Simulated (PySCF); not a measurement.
# Rotational lines of RbAt

Lines J+1 ← J of the vibrational ground state, computed from RHF-CCSD(T) constants of RbAt, ¹Σ⁺ (singlet), closed shell (basis Rb def2-SVP with ECP28, At def2-SVP with ECP60; scalar-relativistic core potentials; PySCF 2.14; masses 84.9118 and 209.9871 u), in MHz:

| J | ν (MHz) |
| --- | --- |
| 5 | 8917.7 |
| 6 | 10403.9 |
| 7 | 11890.1 |
| 8 | 13376.3 |
| 9 | 14862.5 |

Task: Find B0 and the effective bond length r0; with αe = 7.24e-05 cm⁻¹, find Re.

Result: ν = 2B0(J+1) − 4D(J+1)³ gives B0 = 0.024789 cm⁻¹. With the reduced mass μred = 60.463 u, r0 = √(16.8576/(μred·B0)) (u, cm⁻¹, Å) = 3.3537 Å. Be = B0 + αe/2 = 0.024825 cm⁻¹ gives Re = 3.351 Å.

Correlated steps freeze 4 core orbitals. Correlated levels converge slowly with the basis: in double zeta they bind strong bonds too weakly, by up to about 1 eV, and carry superposition errors of some tenths. These are scalar-relativistic numbers at best; spin–orbit coupling would shift them, the dissociation energy most. Where the molecule has an RHF reference, its open-shell atoms are computed with UHF.
